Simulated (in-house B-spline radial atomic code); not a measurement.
Whole-atom quantities along the 69-electron series, configuration 1s2 2s2 2p6 3s2 3p6 3d10 4s2 4p6 4d10 4f14 5s2 5p6 5d3/2(1). Breit and QED terms are first order and not part of the total energy; the density at the nucleus is averaged over the nuclear charge. Computed with a B-spline radial code for spherical atoms: Dirac-Hartree-Fock, jj configuration that fills j = l - 1/2 first, finite nuclei.

For ions that NIST doesn't list, the configuration is carried over from the isoelectronic series.

```tsv
ion	Z	E/Z² (Eh)	Σ<r²> (bohr²)	n(0)/Z³ (bohr⁻³)	Lamb diamagnetic shielding (ppm)	repulsion over attraction	Breit energy (eV)	vacuum polarisation (eV)
Rf35+	104	-3.5255	6.174	12.972	16942.5	0.10451	1563.19	-466.58
Db36+	105	-3.546	5.9709	13.729	17262.4	0.10315	1621.25	-497.84
Sg37+	106	-3.5667	5.7773	14.54	17590.3	0.1018	1681.22	-531.36
Bh38+	107	-3.5877	5.5926	15.409	17926.6	0.10045	1743.18	-567.3
Hs39+	108	-3.609	5.4162	16.373	18272.5	0.099099	1807.24	-606.03
Mt40+	109	-3.6304	5.2477	17.262	18625.8	0.097758	1873.3	-646.81
Ds41+	110	-3.6521	5.0865	18.261	18989.6	0.096414	1941.65	-690.83
Rg42+	111	-3.6742	4.9321	19.424	19365.5	0.095063	2012.45	-738.67
Cn43+	112	-3.6966	4.7843	20.614	19751.9	0.093715	2085.64	-789.76
Fl45+	114	-3.7425	4.5067	23.289	20561.6	0.091013	2239.88	-904.02
Mc46+	115	-3.7661	4.3762	24.843	20987.6	0.089655	2321.27	-968.29
Lv47+	116	-3.7901	4.2509	26.438	21426.8	0.088299	2405.52	-1037.03
Ts48+	117	-3.8146	4.1304	28.214	21882.5	0.086936	2492.99	-1111.61
Og49+	118	-3.8396	4.0146	30.132	22354.7	0.085569	2583.77	-1192.18
```

Task: With what power of Z does the column «Breit energy (eV)» change over this range?

Result: A fit of the logarithm of its size against log Z from Z = 104 to 118 has slope 3.98.

Time and hardware: 14 timed runs behind this took 0.68 to 2 s of wall time each (median 0.92 s), on one thread (processor not recorded).
